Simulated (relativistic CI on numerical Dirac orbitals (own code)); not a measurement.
A reference radial Dirac CI calculation of Am III gave the lowest total energy -30409.13276 Ha in 14 SCF steps, from this input:

```
atom Am  Z=95  charge=2  electrons=93
nucleus A=243  rms_radius_fm=5.9048
hamiltonian dirac-coulomb  breit=on  qed=on  c_scale=1
orbitals kli  potential=per-configuration
slater_scale 1
correlation none
mixing on
grid step=0.0125 r_max=86.5
scf mixing=0.4 start=green max_iterations=150 tolerance=2e-08 node_fill=0.05
configurations
  [Rn] 5f7
end
```

One setting was then changed (and the iteration limit cut to 62), and the output read:

```
SCF 1: [Rn] 5f7
 iter      energy (Ha)   residual   last orbital (Ha)
    1    -30431.924577   3.54e+00     -2.59110
    2    -30478.861485   1.21e+00     -1.46974
    3    -30479.178157   4.85e-01     -1.34058
    4    -30479.908084   2.46e-01     -1.41879
    5    -30479.688555   1.35e-01     -1.37844
    6    -30479.398351   6.20e-03     -1.31890
    7    -30479.348803   1.90e-02     -1.31632
    8    -30479.419624   6.07e-03     -1.32772
    9    -30479.413285   3.63e-03     -1.32648
   10    -30479.404154   1.94e-04     -1.32478
   11    -30479.403735   2.54e-05     -1.32468
   12    -30479.403681   2.80e-06     -1.32467
   13    -30479.403676   5.96e-07     -1.32467
   14    -30479.403674   6.01e-08     -1.32467
   15    -30479.403674   4.74e-09     -1.32467
orbital energies (Ha): 5p3/2 -8.1485  5d3/2 -4.5975  5d5/2 -4.2530  6s -2.3866  6p1/2 -1.6900  6p3/2 -1.3247  5f5/2 -0.6315  5f7/2 -0.5973
configuration averages (Ha): Dirac-Coulomb, Breit, QED
  5f7                         -30479.403674   41.889263   29.868989
levels: no., configuration, term, J, E (cm-1), weight
   1 5f7                    8S*  7/2              0.0  0.65
   2 5f7                    4D*  7/2          14222.4  0.14
   3 5f7                    6P*  5/2          19546.7  0.36
   4 5f7                    6I*  7/2          20632.0  0.32
   5 5f7                    6I*  9/2          21429.8  0.35
   6 5f7                    6P*  3/2          22574.2  0.52
   7 5f7                    6I*  17/2         23696.1  0.50
   8 5f7                    6I*  11/2         24508.1  0.55
   9 5f7                    6I*  13/2         25729.0  0.58
  10 5f7                    6D*  9/2          26417.4  0.33
  11 5f7                    6I*  15/2         26483.6  0.67
  12 5f7                    4D*  7/2          28284.1  0.24
  13 5f7                    4G*  5/2          29978.3  0.22
  14 5f7                    6I*  7/2          31063.6  0.26
lowest total energy -30407.958070 Ha
end: converged
```

Which setting was changed?
A. node fill of the KLI weights
B. charge
C. SCF mixing
D. start potential

A. The node fill of the KLI weights 5. This setting is bad on purpose; its numbers may not be properties of the ion.
